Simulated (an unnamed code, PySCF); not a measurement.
Process, species as SMILES: FC(F)(F)C(Cl)Cl → F atom + F[C](F)C(Cl)Cl (the C-F bond at the site shown breaks; other sites are not compared here)
Each molecule is optimised on its own at B3LYP-D3(BJ)/def2-TZVP (unnamed code), one conformer each, not searched for the lowest.
Geometry of the first species:
```xyz
8

F     -1.4915     1.0410    -0.9202
C     -0.9883    -0.0126    -0.2593
F     -1.4896    -1.1223    -0.8226
F     -1.4050     0.0442     1.0056
C      0.5437    -0.0165    -0.3771
Cl     1.2172    -1.4535     0.4159
Cl     1.2146     1.4872     0.2831
H      0.8028    -0.0639    -1.4299
```

Property: bond dissociation energy (enthalpy at 298 K, with B3LYP-D3(BJ) rigid-rotor harmonic-oscillator terms from PySCF), in kJ/mol. Valence correlation only, unless marked. Open shells are spin-unrestricted. Spin-orbit coupling is left out. Non-relativistic. Basis-set limits of correlation are two-point, X^-3; Hartree-Fock from the larger set. The bracket is a focal-point correction in the basis named.

Level to compare with: RI-MP2/CBS(cc-pV(T+d)Z,cc-pV(Q+d)Z)+[CCSD(T)-MP2]/cc-pV(T+d)Z (unnamed code), 528.0 kJ/mol. It is a level with limits of its own, and the differences hold the functionals' basis error too.

Rank these functionals by how close they come to RI-MP2/CBS(cc-pV(T+d)Z,cc-pV(Q+d)Z)+[CCSD(T)-MP2]/cc-pV(T+d)Z, closest first: wB97X-V/def2-TZVPD (unnamed code); B97M-V/def2-TZVPD (unnamed code); BLYP/def2-TZVPD (unnamed code).

wB97X-V/def2-TZVPD (range-separated hybrid with VV10, 517.9 kJ/mol, difference -10.1), B97M-V/def2-TZVPD (meta-GGA with VV10, 511.2 kJ/mol, difference -16.8), BLYP/def2-TZVPD (GGA, 485.6 kJ/mol, difference -42.4)
